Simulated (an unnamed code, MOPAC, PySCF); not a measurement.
Two conformers of C2H5BO (SMILES C=CBO), B3LYP-D3(BJ)/def2-TZVP minima.
Conformer 1 (charge 0, multiplicity 1):
```xyz
9

C      1.61704    -0.07311    -0.01827
C      0.38375    -0.41675    -0.39930
B     -0.86813     0.24696     0.21480
O     -2.09899    -0.14551    -0.21323
H      1.77672     0.68771     0.73890
H      2.50975    -0.52618    -0.43591
H      0.27163    -1.18467    -1.16187
H     -0.76702     1.09615     1.05673
H     -2.82476     0.31540     0.21816
```
Conformer 2 (charge 0, multiplicity 1, Z-matrix in Å and degrees):
```
C
C 1 1.3356
H 2 1.0845 1 121.01
H 2 1.0848 3 116.41 1 -180.00
H 1 1.0871 2 117.92 3 -179.99
B 1 1.5521 5 118.96 2 -179.98
O 6 1.3621 1 118.80 5 -179.96
H 7 0.9612 6 113.62 1 -179.99
H 6 1.1993 7 119.26 8 0.01
```

No zero-point or thermal terms.

Correlated levels freeze the cores. CBS(a, b) extrapolates the correlation energy as X⁻³ and adds the Hartree–Fock energy of set b. Rows in 3-21G, 6-311+G**, 6-31G*, STO-3G carry no dispersion term and start afresh at each structure (6-31G* with six Cartesian d functions). The state reached by PM3, PM6, PM7 isn't checked; PM7 holds dispersion and hydrogen-bond terms.

Codes used: unnamed code; MOPAC for PM3, PM6, PM7 (differences of heats of formation); PySCF for 3-21G rows, 6-311+G** rows, 6-31G* rows, STO-3G rows, the dispersion terms. Values without a source in brackets are computed.

Other levels give for the electronic energy of conformer 2 less that of conformer 1: PBE/def2-TZVPP 1.78; B3LYP/def2-TZVPP 1.70; B3LYP-D3(BJ)/def2-TZVPP 1.61; wB97M-V/def2-TZVPP 1.48; MP2/CBS(cc-pVTZ, cc-pVQZ) + ΔCCSD(T)/cc-pVTZ 1.42 kcal/mol.

Question: What do these common cheap choices give for the same quantity: PM3, PM6, PM7, HF/STO-3G, B3LYP/3-21G, B3LYP/6-31G*, B3LYP/6-311+G**, M06-2X/6-31G*?

Answer: PM3 1.16; PM6 0.40; PM7 -0.04; HF/STO-3G 0.36; B3LYP/3-21G 1.21; B3LYP/6-31G* 1.47; B3LYP/6-311+G** 1.62; M06-2X/6-31G* 1.09 kcal/mol. They span -0.04 to 1.62 kcal/mol.
